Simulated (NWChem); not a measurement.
Program: NWChem. System: C₄H₁₁As, charge 1, spin multiplicity 2, at the geometry of a parent with another charge or spin, in a state set for the comparison that need not be this species' ground state. Its SCF solution wasn't tested for a lower state. Level: UMP2/def2-SVP, 13 core orbitals frozen.

The NWChem input:

```
start mol
memory heap 200 mb stack 900 mb global 1100 mb
charge 1
geometry units angstroms nocenter noautoz
  C      1.768959     0.880438     0.000000
  C      0.246391     0.789803     0.000000
  C     -0.325626     1.452036     1.253345
  C     -0.325626     1.452036    -1.253345
  As    -0.393110    -1.115535     0.000000
  H      2.087668     1.938822     0.000000
  H      2.205591     0.401200    -0.889807
  H      2.205591     0.401200     0.889807
  H     -1.425785     1.400489     1.278534
  H     -0.041702     2.518547     1.283133
  H      0.057007     0.983228     2.174137
  H     -1.425785     1.400489    -1.278534
  H      0.057007     0.983228    -2.174137
  H     -0.041702     2.518547    -1.283133
  H      0.555078    -1.589484    -1.099670
  H      0.555078    -1.589484     1.099670
  symmetry group Cs
end
basis spherical
  * library def2-svp
end
scf
  uhf
  nopen 1
  maxiter 100
  thresh 1e-7
  semidirect memsize 60000000 filesize 0
  # guess.movecs holds the orbitals of an unrestricted PBE0 run
  vectors input guess.movecs output mol.movecs
end
mp2
  freeze core 13
end
task mp2 energy
```

NWChem printed:

```
             Northwest Computational Chemistry Package (NWChem) 7.3.0
             --------------------------------------------------------

                                NWChem Input Module
                                -------------------

 Scaling coordinates for geometry "geometry" by  1.889725989
 (inverse scale =  0.529177249)

 Turning off AUTOSYM since
 SYMMETRY directive was detected!

                             Geometry "geometry" -> ""
                             -------------------------

 Output coordinates in angstroms (scale by  1.889725989 to convert to a.u.)

  No.       Tag          Charge          X              Y              Z
 ---- ---------------- ---------- -------------- -------------- --------------
    1 C                    6.0000     1.76895900     0.88043800     0.00000000
    2 C                    6.0000     0.24639100     0.78980300     0.00000000
    3 C                    6.0000    -0.32562600     1.45203600     1.25334500
    4 C                    6.0000    -0.32562600     1.45203600    -1.25334500
    5 As                  33.0000    -0.39311000    -1.11553500     0.00000000
    6 H                    1.0000     2.08766800     1.93882200     0.00000000
    7 H                    1.0000     2.20559100     0.40120000    -0.88980700
    8 H                    1.0000     2.20559100     0.40120000     0.88980700
    9 H                    1.0000    -1.42578500     1.40048900     1.27853400
   10 H                    1.0000    -0.04170200     2.51854700     1.28313300
   11 H                    1.0000     0.05700700     0.98322800     2.17413700
   12 H                    1.0000    -1.42578500     1.40048900    -1.27853400
   13 H                    1.0000     0.05700700     0.98322800    -2.17413700
   14 H                    1.0000    -0.04170200     2.51854700    -1.28313300
   15 H                    1.0000     0.55507800    -1.58948400    -1.09967000
   16 H                    1.0000     0.55507800    -1.58948400     1.09967000

 Effective nuclear repulsion energy (a.u.)     368.0757718584

            Nuclear Dipole moment (a.u.)
[...]
  AO/Fock/Back tols     =   1.0D-09  1.0D-09  1.0D-09

 GA uses MA = F    GA memory limited = T

 Available:
  local mem=  1.26D+08
 global mem=  1.44D+08
 local disk=  0.00D+00
  mp2_memr nvloc                   109
  nvloc new                   109
   1 passes of  21:        3145728                     100085                  77106101.
   1 passes of  21: M    126105171           G      144138302           F     122959443.

 Semi-direct pass number   1 of   1  for UHF alpha       at        9.2s
  vrange nnbf                  9903
  mp2_eaftype                   294  avail_ma_in_mb                  1099
 EAF : mp2_eaftype filesize         294   38553050.
  mp2_eaf for mointskh                    294
Node 0 wrote    181.3 Mb in      0.2 s     Agg I/O rate:   771.7 Mb/s
 Done moints_semi at       18.8s
  mp2_eaftype                   294  avail_ma_in_mb                   805
 EAF : mp2_eaftype filesize         294   38553050.
  mp2_eaf for kh                   294
 Done maket at       19.3s
 Done multipass loop at       19.3s

 GA uses MA = F    GA memory limited = T

 Available:
  local mem=  1.26D+08
 global mem=  1.44D+08
 local disk=  0.00D+00
  mp2_memr nvloc                   110
  nvloc new                   110
   1 passes of  20:        3145728                      97815                  74109453.
   1 passes of  20: M    126105171           G      144138302           F     122959443.

 Semi-direct pass number   1 of   1  for UHF beta        at       19.3s
  vrange nnbf                  9903
  mp2_eaftype                   282  avail_ma_in_mb                  1099
 EAF : mp2_eaftype filesize         282   37054727.
  mp2_eaf for mointskh                    282
Node 0 wrote    174.3 Mb in      0.2 s     Agg I/O rate:   895.0 Mb/s
 Done moints_semi at       28.6s
  mp2_eaftype                   282  avail_ma_in_mb                   817
 EAF : mp2_eaftype filesize         282   37054727.
  mp2_eaf for kh                   282
 Done maket at       29.1s
 Done multipass loop at       29.1s

          -------------------------------------------
          SCF energy               -2391.370880095689
          Correlation energy          -0.804447578349
          Singlet pairs                0.000000000000
          Triplet pairs                0.000000000000
          Total MP2 energy         -2392.175327674039
          -------------------------------------------

          ---------------------------------------------------
                    Spin Component Scaled (SCS) MP2
          Same spin pairs                     -0.196810486480
          Same spin scaling factor             0.333333333333
          Opposite spin pairs                 -0.607637091870
          Opposite spin scaling fact.          1.200000000000
          SCS-MP2 correlation energy          -0.794768005737
          Total SCS-MP2 energy             -2392.165648101426
          ---------------------------------------------------

 -----------------------
 Performance information
 -----------------------

 Timer overhead =  9.56D-08 seconds/call

               Nr. of calls         CPU time (s)                 Wall time (s)                GFlops
             ---------------    -------------------     ------------------------------   -------------------
Name         Min   Avg   Max    Min     Avg     Max     Min     Avg     Max   Mx/calls   Min     Max     Sum
mp2: moin     2     2     2    19.     19.     19.      19.     19.     19.     9.5      0.0     0.0     0.0
mp2: make     2     2     2   0.96    0.96    0.96     0.96    0.96    0.96    0.48      0.0     0.0     0.0
mp2: tota     1     1     1    20.     20.     20.      20.     20.     20.     20.      0.0     0.0     0.0

 The average no. of pstat calls per process was 5.00D+00
 with a timing overhead of 4.78D-07s

 Task  times  cpu:       29.1s     wall:       29.1s

 Total times  cpu:       29.1s     wall:       29.1s
```
